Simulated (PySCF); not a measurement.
# Two-component Hartree-Fock for Hs⁸⁵⁺ (hassium, charge +85)

Start: [Ar] 3d5; 3d3/2 filled at m_j = -3/2, -1/2, +1/2, +3/2; 3d5/2 filled at m_j = +5/2. Calculated with PySCF 2.14 in an uncontracted even-tempered set (14 s from 37 bohr⁻², ratio 2.8; 13 p from 48 bohr⁻², ratio 2.8; 8 d from 48 bohr⁻², ratio 2.8; 3 f from 160 bohr⁻², ratio 3): generalised Hartree-Fock with the X2C-1e Hamiltonian and a Gaussian nucleus; one run each with spin-orbit coupling (SO) switched off, then screened by Boettger's factors.

| spinor shell | electrons | ε, spin-free (eV) | ε, screened SO (eV) | weight of nominal j (screened SO) | rms radius, screened SO (bohr) |
| --- | --- | --- | --- | --- | --- |
| 1s1/2 | 2 | -181816.8 | -181569.4 | 1.000 | 0.0116 |
| 2s1/2 | 2 | -42315.6 | -42228.1 | 1.000 | 0.0473 |
| 2p1/2 | 2 | -34426.6 | -41246.0 | 1.000 | 0.0388 |
| 2p3/2 | 4 | -34426.6 | -32334.2 | 1.000 | 0.0505 |
| 3s1/2 | 2 | -15990.9 | -15963.8 | 1.000 | 0.119 |
| 3p1/2 | 2 | -13773.8 | -15570.7 | 1.000 | 0.111 |
| 3p3/2 | 4 | -13773.8 | -13194.3 | 1.000 | 0.133 |
| 3d3/2 | 4 | -12476.6 | -12700.1 | 1.000 | 0.112 |
| 3d5/2 | 1 | -12476.6 | -12260.5 | 1.000 | 0.117 |

| quantity | spin-free | screened SO |
| --- | --- | --- |
| E (hartree) | -33690.47803 | -33981.29650 |
| M_J | 5/2 | 5/2 |
| ⟨J²⟩ | 8.750 | 8.751 |
| ⟨L²⟩ | 0.000 | 7.689 |
| ⟨S²⟩ | 8.750 | 2.791 |

Each row is a mean over spinors that exchange with the open shell spreads, by up to 43.288 eV (3p3/2).

Breit and QED terms are absent; they matter most for the inner s and p1/2 levels.

Densities and radii are taken from the X2C orbitals without a picture-change correction, which distorts them close to the nucleus.

Without spin-orbit coupling the j labels of p, d and f shells carry no meaning; the spin-free column gives the mean over the occupied spinors of each nl shell.

Timing: of two timed runs behind this, the shorter needed 4.5 s of wall time and the longer 9.8 s, on one thread of Intel Xeon Platinum 8488C. The hosts were shared with other jobs. Work shared with other runs, such as the integrals, isn't counted.
